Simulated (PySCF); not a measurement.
# [Ra(mal)]+ relaxed at several levels

Computed with PySCF 2.14.0, def2-SVP on the ligands, density fitting, scalar-relativistic core potentials, no spin-orbit coupling, vacuum. Each row is relaxed at its own level from the same template. Distances are means of the shortest metal–ligand contacts, charges and spins Mulliken's; removal energies are rigid, with the ligand's formal charge and no counterpoise, so too large; for an anion taken off a cation in vacuum most of it is the attraction of opposite charges, and multiply charged cations can part far more cheaply with an electron moved from ligand to metal. Ligands: mal malondialdehyde enolate.

```json
{"level": "PBE0", "basis on the metal": "CRENBL with ECP78", "point group": "C2v", "M–mal (Å)": "2.483", "charge on M (e)": "1.51", "HOMO–LUMO gap (eV)": "4.72", "removal of one mal (eV)": "12.78", "strongest infrared band, degenerate modes summed (cm⁻¹)": "1711", "unstable modes (below −25 cm⁻¹)": "0"}
```

Question: What does the calculation give for BP86, CRENBL with ECP78?

Answer: point group: C2v, M–mal (Å): 2.497, charge on M (e): 1.43, HOMO–LUMO gap (eV): 3.19, removal of one mal (eV): 12.74, strongest infrared band, degenerate modes summed (cm⁻¹): 1615, unstable modes (below −25 cm⁻¹): 0.
```xyz
9

Ra    0.0000    0.0000   -0.4174
O     1.4649    0.0000    1.6044
O    -1.4649    0.0000    1.6044
C     1.2545    0.0000    2.8727
C    -1.2545    0.0000    2.8727
C     0.0000    0.0000    3.5206
H     2.1612    0.0000    3.5232
H    -2.1612    0.0000    3.5232
H     0.0000    0.0000    4.6208
```

One start shape was tried for each, so a minimum needn't be the lowest isomer.

Cost: 8 timed runs behind this (inputs of 9 atoms) took 0.1 s to 2.2 min of wall time each (median 31 s), on 2 threads of Arm Neoverse V2 or Intel Xeon Platinum 8488C (Sapphire Rapids). The hosts were shared, so the times are rough.
